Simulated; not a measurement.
`F/C=C(/F)C=C(F)F` + H–F → `FC=C(F)F` + `C=C(F)F` at 500 K and 1 bar (substitution at a C–C bond).

Program: an electronic-structure code. Geometries: PBE0-D4/def2-TZVP. ΔE: electronic, gas phase. CCSD(T)/CBS is the MP2 limit (def2-TZVPP, def2-QZVPP) plus CCSD(T) − MP2 in def2-TZVPP, frozen cores. This one scheme is used for every species. Each species was taken in one conformer, which may not be the lowest.

```csv
species,CCSD(T)/CBS energy (Eh),H − E (kJ/mol),S (J/(mol·K))
`F/C=C(/F)C=C(F)F`,-552.49999,194.4,429.8
H–F,-100.39570,39.4,188.7
`FC=C(F)F`,-376.01861,108.1,332.1
`C=C(F)F`,-276.85281,123.3,300.3
```

H − E and S are ideal-gas, rigid-rotor, harmonic terms from PBE0-D4/def2-TZVP, for one conformer and one mirror image of each species. 1 Eh = 2625.50 kJ/mol, R = 8.31446 J/(mol·K).

Q: By hand: ΔE, ΔH, ΔS and ΔG.

A: ΔE = (-376.01861) + (-276.85281) − (-552.49999) − (-100.39570) = 0.02427 Eh = 63.7 kJ/mol. Δ(H − E) = 108.1 + 123.3 − 194.4 − 39.4 = -2.4, so ΔH = 61.3 kJ/mol. ΔS = 332.1 + 300.3 − 429.8 − 188.7 = 13.9 J/(mol·K). ΔG = 61.3 − 500 × (13.9)/1000 = 54.3 kJ/mol.

Q: By hand: the equilibrium constant, and the temperature at which ΔG would vanish if ΔH and ΔS stayed fixed.

A: log₁₀ K = −ΔG/(RT ln 10) = -5.7. ΔG = 0 at ΔH/ΔS = 4410 K, far beyond where these terms or the molecules hold.

The number of gas molecules stays the same, so ΔS is small and ΔH decides. A doubt of 5 kJ/mol in ΔE shifts log₁₀ K by 0.5 here. Other conformers and mirror images would add mixing entropy, several J/(mol·K) or more a flexible species. Modes under 60 cm⁻¹, often nearly free rotors, make the harmonic entropy too high. These are equilibria of isolated gas molecules and say nothing of rates. Largest T1 diagnostic: 0.013 (customary marks: 0.02 for closed shells, 0.045 for open ones).

Wall-clock times of runs on species here (2 to 10 atoms): CCSD(T)/def2-QZVPP single point, 0.75 s on 2 threads; MP2/def2-QZVPP single point (3 runs), 7.5 to 17 s each on 2 to 8 threads; PBE0-D4/def2-TZVP relaxation (4 runs), 0.76 to 21 s each on 2 to 8 threads; PBE0-D4/def2-TZVP vibrational analysis (4 runs), 1.2 s to 1.9 min each on 2 to 8 threads. The processor was Arm Neoverse V2 (where recorded). Some hosts were shared, so the times are rough. The program was a development build.
